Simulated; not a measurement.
Bh II, 106 electrons, occupied as [Rn] 5f14 6d4.5 7s1.5 (fractional occupations, a model configuration). Calculated with a radial shooting solver on a logarithmic mesh with Libxc functionals: scalar-relativistic Kohn-Sham, PBE, spin-unpolarised, spherical densities, point nucleus.

Unscreened Slater integrals over Kohn-Sham orbitals (cm^-1).

integral,value
"F0(6d,6d)",96019
"F2(6d,6d)",50186
"F4(6d,6d)",33161
"F0(6d,7s)",81134
"G2(6d,7s)",31033
"F0(6d,5f)",121900
"F2(6d,5f)",34475
"F4(6d,5f)",16928
"G1(6d,5f)",13236
"G3(6d,5f)",11164
"G5(6d,5f)",8786.9
"F0(6d,6p)",113390
"F2(6d,6p)",53086
"G1(6d,6p)",57791
"G3(6d,6p)",36151
"F0(7s,7s)",73217
"F0(7s,5f)",93333
"G3(7s,5f)",4130.7
"F0(7s,6p)",89142
"G1(7s,6p)",10168
"F0(5f,5f)",239360
"F2(5f,5f)",120900
"F4(5f,5f)",80020
"F6(5f,5f)",59215
"F0(5f,6p)",173570
"F2(5f,6p)",71285
"G2(5f,6p)",38029
"G4(5f,6p)",29452
"F0(6p,6p)",148680
"F2(6p,6p)",81385

Derived for the open shells (J is the average intra-shell exchange parameter used in DFT+U). 6d: Racah B = F2/49 - 5 F4/441 = 648.2 cm^-1, C = 35 F4/441 = 2632 cm^-1, C/B = 4.06, F4/F2 = 0.661, J = (F2 + F4)/14 = 5953 cm^-1.

Run time: the calculation behind this took 0.21 s (wall time) on one thread (processor not recorded).
